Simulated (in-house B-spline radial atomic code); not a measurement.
Inner levels of radon as electrons are removed. A shift is the extra binding of the orbital against the neutral atom ([Xe] 4f14 5d10 6s2 6p6). The density at the nucleus is averaged over the nuclear charge. Computed with a B-spline radial code for spherical atoms: Dirac-Hartree-Fock, average of the configuration, finite nuclei.

| ion | configuration | shift of 1s1/2 (eV) | shift of 2p3/2 (eV) | shift of 2s1/2 (eV) | radius of 1s1/2 (bohr) | radius of 2p3/2 (bohr) | radius of 2s1/2 (bohr) | Σ<r²> (bohr²) | change of density at nucleus (bohr⁻³) |
| --- | --- | --- | --- | --- | --- | --- | --- | --- | --- |
| Rn59+ | [Ar] 3d9 | 3716.12 | 3621.38 | 3618.47 | 0.01504 | 0.060215 | 0.062304 | 0.48696 | -27195.6 |
| Rn60+ | [Ar] 3d8 | 3918.62 | 3816.24 | 3813.58 | 0.01504 | 0.060162 | 0.062266 | 0.45784 | -25648.9 |
| Rn61+ | [Ar] 3d7 | ? | ? | ? | ? | ? | ? | ? | ? |
| Rn62+ | [Ar] 3d6 | 4330.98 | 4212.32 | 4210.14 | 0.01504 | 0.060051 | 0.062189 | 0.4018 | -22473.8 |
| Rn63+ | [Ar] 3d5 | 4540.85 | 4413.53 | 4411.57 | 0.015041 | 0.059993 | 0.062149 | 0.37482 | -20845.4 |
| Rn64+ | [Ar] 3d4 | ? | ? | ? | ? | ? | ? | ? | ? |
| Rn65+ | [Ar] 3d3 | 4967.97 | 4822.27 | 4820.72 | 0.015041 | 0.059875 | 0.062066 | 0.32286 | -17506.3 |
| Rn66+ | [Ar] 3d2 | ? | ? | ? | ? | ? | ? | ? | ? |
| Rn67+ | [Ar] 3d1 | 5404.94 | 5239.41 | 5238.2 | 0.015041 | 0.059752 | 0.061979 | 0.27341 | -14056.9 |
| Rn68+ | [Ne] 3s2 3p6 | 5627.13 | 5451.12 | 5450.06 | 0.015041 | 0.059689 | 0.061934 | 0.24958 | -12290.8 |

Problem. Fill in the row of Rn61+.

Solution. shift of 1s1/2 (eV): 4123.57; shift of 2p3/2 (eV): 4013.22; shift of 2s1/2 (eV): 4010.81; radius of 1s1/2 (bohr): 0.01504; radius of 2p3/2 (bohr): 0.060107; radius of 2s1/2 (bohr): 0.062228; Σ<r²> (bohr²): 0.42946; change of density at nucleus (bohr⁻³): -24075.

Problem. Fill in the row of Rn64+.

Solution. shift of 1s1/2 (eV): 4753.18; shift of 2p3/2 (eV): 4616.85; shift of 2s1/2 (eV): 4615.1; radius of 1s1/2 (bohr): 0.015041; radius of 2p3/2 (bohr): 0.059935; radius of 2s1/2 (bohr): 0.062108; Σ<r²> (bohr²): 0.34851; change of density at nucleus (bohr⁻³): -19189.6.

Problem. Fill in the row of Rn66+.

Solution. shift of 1s1/2 (eV): 5185.22; shift of 2p3/2 (eV): 5029.79; shift of 2s1/2 (eV): 5028.42; radius of 1s1/2 (bohr): 0.015041; radius of 2p3/2 (bohr): 0.059814; radius of 2s1/2 (bohr): 0.062023; Σ<r²> (bohr²): 0.29783; change of density at nucleus (bohr⁻³): -15795.5.

Run times: 11 timed runs behind this needed 0.42 to 1.9 s of wall time each (median 0.54 s), on one thread (processor not recorded).
